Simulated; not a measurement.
Ir+, configuration [Xe] 4f14 5d6 6s2 (not the ground configuration). Calculated with a radial shooting solver on a logarithmic mesh with Libxc functionals: non-relativistic Kohn-Sham, PBEsol, spin-polarised, spherical densities, point nucleus; open shells are filled with parallel spins first (spin-orbit coupling, left out, can overturn this in heavy ions); relativity is left out, which matters for an element this heavy.

Unscreened Slater integrals over Kohn-Sham orbitals (cm^-1). They are taken over the spin-up orbitals. Empty in this configuration: 6p.

\begin{tabular}{lr}
integral & value \\ \hline
F0(6s,6s) & 69515 \\
F0(6s,5d) & 83232 \\
G2(6s,5d) & 15373 \\
F0(6s,5p) & 86608 \\
G1(6s,5p) & 5724.3 \\
F0(6s,6p) & 61987 \\
G1(6s,6p) & 40354 \\
F0(5d,5d) & 126860 \\
F2(5d,5d) & 65879 \\
F4(5d,5d) & 43614 \\
F0(5d,5p) & 143110 \\
F2(5d,5p) & 71985 \\
G1(5d,5p) & 88312 \\
G3(5d,5p) & 54645 \\
F0(5d,6p) & 70202 \\
F2(5d,6p) & 21622 \\
G1(5d,6p) & 8976.5 \\
G3(5d,6p) & 7456.6 \\
F0(5p,5p) & 168370 \\
F2(5p,5p) & 90981 \\
F0(5p,6p) & 72239 \\
F2(5p,6p) & 15929 \\
G0(5p,6p) & 2771.0 \\
G2(5p,6p) & 3738.8 \\
F0(6p,6p) & 56766 \\
F2(6p,6p) & 30716 \\
\end{tabular}

Derived for the open shells (J is the average intra-shell exchange parameter used in DFT+U). 5d: Racah B = F2/49 - 5 F4/441 = 850.0 cm^-1, C = 35 F4/441 = 3461 cm^-1, C/B = 4.07, F4/F2 = 0.662, J = (F2 + F4)/14 = 7821 cm^-1.

Run time: the run behind this took 0.26 s on one thread of Arm Neoverse V2. The host was shared with other jobs.
